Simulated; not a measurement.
Reactions of `C[N](C)[Ga]([Cl])[Cl]`.

Isolated molecules relaxed with PBE0-D4/def2-TZVP; ΔE leaves out vibrations. CCSD(T)/CBS adds triple-zeta CCSD(T) − MP2 to the extrapolated MP2 energy (def2 sets, frozen cores). This one scheme is used for every species. Functionals use def2-TZVPP. For Br, Ga, Ge outer-core shells are correlated without core-valence functions, which leaves a few kJ/mol of doubt a bond. Scalar relativity is left out up to krypton. One conformer a species, not always the lowest.

| reaction | CCSD(T)/CBS(def2) (kJ/mol) |
| --- | --- |
| `C[N](C)[Ga]([Cl])[Cl]` + `CC(C)B(O)O` → `COB(O)C(C)C` + `C[NH][Ga]([Cl])[Cl]` | 33 |
| `C[N](C)[Ga]([Cl])[Cl]` + `CC(C)N` → `CC(C)[NH][Ga]([Cl])[Cl]` + `CNC` | 1 |
| `C[N](C)[Ga]([Cl])[Cl]` + `NCSS` → `CNCSS` + `C[NH][Ga]([Cl])[Cl]` | ? |
| `C[N](C)[Ga]([Cl])[Cl]` + `[Cl][Zn][Br]` → `[Cl][Ga]([Cl])[Br]` + `C[N](C)[Zn][Cl]` | ? |
| `C[N](C)[Ga]([Cl])[Cl]` + `CB[SiH3]` → `[CH3][Ga]([Cl])[Cl]` + `CN(C)B[SiH3]` | ? |
| `C[N](C)[Ga]([Cl])[Cl]` + `C[O][GeH]([OH])[OH]` → `C[O][GeH]([OH])[O]C` + `C[NH][Ga]([Cl])[Cl]` | 32 |
| `C[N](C)[Ga]([Cl])[Cl]` + H–F → `[F][Ga]([Cl])[Cl]` + `CNC` | -14 |
| `C[N](C)[Ga]([Cl])[Cl]` + CH₃OH → `C[O][Ga]([Cl])[Cl]` + `CNC` | 1 |
| `C[N](C)[Ga]([Cl])[Cl]` + `O[Si](Cl)(Cl)Cl` → `C[N](C)[Ga]([OH])[Cl]` + `Cl[Si](Cl)(Cl)Cl` | 77 |
| `C[N](C)[Ga]([Cl])[Cl]` + `BSC` → `C[S][Ga]([Cl])[Cl]` + `BN(C)C` | -95 |

**Question.** Fill in the missing values. (An estimate is asked.)

**Answer.** Computed: `C[N](C)[Ga]([Cl])[Cl]` + `NCSS` → `CNCSS` + `C[NH][Ga]([Cl])[Cl]`: +1.3 kJ/mol; `C[N](C)[Ga]([Cl])[Cl]` + `[Cl][Zn][Br]` → `[Cl][Ga]([Cl])[Br]` + `C[N](C)[Zn][Cl]`: +78.8 kJ/mol; `C[N](C)[Ga]([Cl])[Cl]` + `CB[SiH3]` → `[CH3][Ga]([Cl])[Cl]` + `CN(C)B[SiH3]`: -117.3 kJ/mol.

Largest T1 diagnostic: 0.014, for `BSC`.

Wall times of runs on species here (2 to 18 atoms): PBE0-D4/def2-TZVPP single point (27 runs), 0.15 to 13 s each on 2 to 8 threads, plus one NVIDIA H100 GPU for 5 of the runs; PBE0-D4/def2-TZVP vibrational analysis (21 runs), 1.2 s to 5 min each on 2 to 8 threads, plus one NVIDIA H100 GPU for one of the runs. They ran on various AMD EPYC, Arm Neoverse and Intel Xeon processors (where recorded). Some hosts and some GPUs were shared with other jobs. The program was a development build.
